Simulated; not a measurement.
`CB[SiH](C)S` + `C[O][SnH]([NH2])[F]` → `C[NH][SnH]([F])[O]C` + `B[SiH](C)S`  (substitution at a C–B bond)

Isolated molecules relaxed with PBE0-D4/def2-TZVP; ΔE leaves out vibrations. CCSD(T)/CBS adds triple-zeta CCSD(T) − MP2 to the extrapolated MP2 energy (def2 sets, frozen cores). DFT in def2-TZVPP. def2 core potentials past Kr. For Sn outer-core shells are correlated without core-valence functions, which leaves a few kJ/mol of doubt a bond. One conformer a species, not always the lowest. Close contacts that the SMILES don't draw, and that count in the energies: S···B 2.12 Å in `CB[SiH](C)S`.

`CB[SiH](C)S`:

Z-matrix (Å, degrees):
```
C
B 1 1.583
H 1 1.094 2 112.1
H 1 1.096 2 108.8 3 -117.9
H 1 1.095 2 114.3 3 122.9
Si 2 1.959 1 124.7 3 -145.7
S 2 2.124 1 113.0 3 -68.7
H 2 1.202 1 120.7 3 51.9
C 6 1.869 2 126.9 1 9.9
H 6 1.487 2 122.4 1 -167.8
H 7 1.345 2 97.1 1 -30.9
H 9 1.092 6 112.0 2 130.8
H 9 1.094 6 109.2 2 -109.7
H 9 1.092 6 110.9 2 8.8
```

`C[O][SnH]([NH2])[F]`:

Cartesian coordinates in Å:
```
C -0.303 -1.635 -0.697
O 0.894 -0.971 -0.363
Sn 0.873 0.657 0.712
N -0.353 2.067 -0.016
F 0.021 0.216 2.376
H -0.741 -2.144 0.169
H -0.072 -2.388 -1.456
H -1.060 -0.959 -1.115
H 2.482 1.083 0.995
H -0.471 2.041 -1.021
H -1.268 2.032 0.416
```

`C[NH][SnH]([F])[O]C`:

Cartesian coordinates in Å:
```
C 1.567 1.563 -0.753
N 0.890 0.276 -0.767
Sn 0.519 -0.708 0.932
F 0.183 0.758 2.129
O -1.137 -1.695 0.685
C -2.262 -1.087 0.087
H 2.661 1.498 -0.689
H 1.316 2.126 -1.657
H 1.219 2.150 0.099
H 1.181 -0.306 -1.539
H 1.597 -1.768 1.701
H -2.817 -0.479 0.810
H -2.923 -1.879 -0.275
H -1.993 -0.448 -0.763
```

`B[SiH](C)S`:

Z-matrix (Å, degrees):
```
Si
C 1 1.874
S 1 2.149 2 111.2
B 1 2.008 2 114.1 3 121.8
H 1 1.497 2 108.3 3 -120.6
H 2 1.093 1 110.1 3 179.6
H 2 1.092 1 110.9 3 -60.2
H 2 1.092 1 110.8 3 60.0
H 3 1.344 1 95.7 2 -53.9
H 4 1.195 1 122.8 2 -139.9
H 4 1.197 1 119.8 2 42.2
```

(1) Is it downhill or uphill in electronic energy at CCSD(T)/CBS, and by how much? (An estimate is asked.)

(2) What do these levels give: r2SCAN-D4, ωB97X-V, SCS-MP2/def2-TZVPP, CCSD/def2-TZVPP, MP2/def2-QZVPP, MP2/CBS(def2)? (An estimate is asked.)

Largest T1 diagnostic among the species: 0.014.

Answers

(1) The calculation gave: Uphill: ΔE = +94.9 kJ/mol.

(2) Computed: r2SCAN-D4 113.4, ωB97X-V 89.7, SCS-MP2/def2-TZVPP 90.8, CCSD/def2-TZVPP 85.2, MP2/def2-QZVPP 107.2, MP2/CBS(def2) 107.3 kJ/mol.

From PBE to PBE0 (25 % exact exchange), in def2-TZVPP and without D4, ΔE moves by −10.3 kJ/mol. The D4 term adds +4.4 kJ/mol with B3LYP and +2.2 kJ/mol with PBE0; it sums over pairs of atoms, weighted by their polarisabilities, and B3LYP, whose exchange is more repulsive, gets the larger term. In def2-TZVPP, CCSD(T) changes the Hartree–Fock value by +61.4 kJ/mol (the triples alone add +10.5 kJ/mol) and MP2 changes it by +73.9 kJ/mol.

B3LYP here is the variant with VWN-RPA as its local correlation; programs differ in this.

Wall times of runs on species here (11 to 14 atoms): PBE0-D4/def2-TZVPP single point (4 runs), 1.8 to 8.5 s each on 2 to 4 threads, plus one NVIDIA H100 GPU for one of the runs; r2SCAN-D4/def2-TZVPP single point (4 runs), 2.4 to 13 s each on 2 to 4 threads, plus one NVIDIA H100 GPU for one of the runs; wB97X-V/def2-TZVPP single point (4 runs), 3 to 22 s each on 2 to 4 threads, plus one NVIDIA H100 GPU for one of the runs; PBE0-D4/def2-TZVP relaxation (4 runs), 37 s to 2.1 min each on 2 to 4 threads, plus one NVIDIA H100 GPU for one of the runs; PBE0-D4/def2-TZVP vibrational analysis (3 runs), 95 s to 5.8 min each on 2 to 4 threads; CCSD(T)/def2-TZVPP single point (4 runs), 7.5 s to 16 min each on 2 to 4 threads, plus one NVIDIA H100 GPU for one of the runs. They ran on various AMD EPYC, Arm Neoverse and Intel Xeon processors. The hosts and some GPUs were shared, and the program was a development build.
